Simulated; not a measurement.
Problem. Coulomb parameter of the 3d shell of the copper ion Cu+ in the model configuration [Ar] 3d9 4p1, as a second difference U = [E(n + 0.25) + E(n - 0.25) - 2 E(n)] / (0.25)^2 with all orbitals relaxed. "Bare": the charge of the atom changes with n. "Screened": the 4p shell takes up the change at fixed total charge, which measures U(3d,3d) + U(4p,4p) - 2 U(3d,4p). All-electron calculation, scalar-relativistic Kohn-Sham, PBE, spin-unpolarised, spherical densities, point nucleus. Program: a radial shooting solver on a logarithmic mesh with Libxc functionals. Estimate both.

Solution. U(bare) = 15.631 eV, U(screened by 4p) = 5.481 eV, against the Slater integral F0(3d,3d) = 27.345 eV with frozen orbitals.

Timing: 5 timed runs behind this took 0.1 to 0.11 s of wall time each (median 0.1 s), on one thread (processor not recorded).
